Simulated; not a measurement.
Reactions of CH4BNOS, SMILES `BNC(=O)S`.

Computed with an electronic-structure code on PBE0-D4/def2-TZVP structures; ΔE is electronic, products minus reactants. CCSD(T)/CBS adds triple-zeta CCSD(T) − MP2 to the extrapolated MP2 energy (def2 sets, frozen cores). This one scheme is used for every species. Functionals use def2-TZVPP. B3LYP here is the variant with VWN-RPA as its local correlation; programs differ in this. Elements past krypton have def2 core potentials. For Ge, Te outer-core shells are correlated without core-valence functions, which leaves a few kJ/mol of doubt a bond. Scalar relativity is left out up to krypton. Each species was taken in one conformer, which may not be the lowest. Close contacts that the SMILES don't draw, and that count in the energies: Cl···B 2.18 Å in `B[SiH](N)Cl`.

```tsv
reaction	CCSD(T)/CBS(def2) (kcal/mol)
`BNC(=O)S` + `C=C[SiH3]` → `C=C[SiH2]C(=O)S` + `BN`	-1.2
`BNC(=O)S` + `NC[TeH]` → `BNC[TeH]` + `NC(=O)S`	-7.9
`BNC(=O)S` + `BNC` → `BN(B)C` + `NC(=O)S`	?
`BNC(=O)S` + H₂Te → `O=C(S)[TeH]` + `BN`	0.3
`BNC(=O)S` + `CN[SiH2]N` → `BN[SiH2]NC` + `NC(=O)S`	-3.4
`BNC(=O)S` + `N[SiH](Cl)[GeH3]` → `B[SiH](N)Cl` + `O=C(S)[NH][GeH3]`	?
`BNC(=O)S` + `FC[SiH3]` → `B[SiH2]CF` + `NC(=O)S`	36.1
`BNC(=O)S` + `[SH][GeH3]` → `B[S][GeH3]` + `NC(=O)S`	?
`BNC(=O)S` + `C=CCN` → `BNCC=C` + `NC(=O)S`	-8.6
```

(1) Fill in the missing values. (An estimate is asked.)

Largest T1 diagnostic: 0.016, for `BNC(=O)S`.

Results:

(1) The program gave: `BNC(=O)S` + `BNC` → `BN(B)C` + `NC(=O)S`: +7.0 kcal/mol; `BNC(=O)S` + `N[SiH](Cl)[GeH3]` → `B[SiH](N)Cl` + `O=C(S)[NH][GeH3]`: +34.2 kcal/mol; `BNC(=O)S` + `[SH][GeH3]` → `B[S][GeH3]` + `NC(=O)S`: +7.2 kcal/mol.

Wall times of runs on species here (3 to 14 atoms): PBE0-D4/def2-TZVPP single point (22 runs), 0.25 to 4.1 s each; PBE0-D4/def2-TZVP vibrational analysis (18 runs), 1.5 s to 3.6 min each. They ran on 2 to 4 threads of various AMD EPYC, Arm Neoverse and Intel Xeon processors (where recorded). Some hosts were shared with other jobs. The program was a development build.
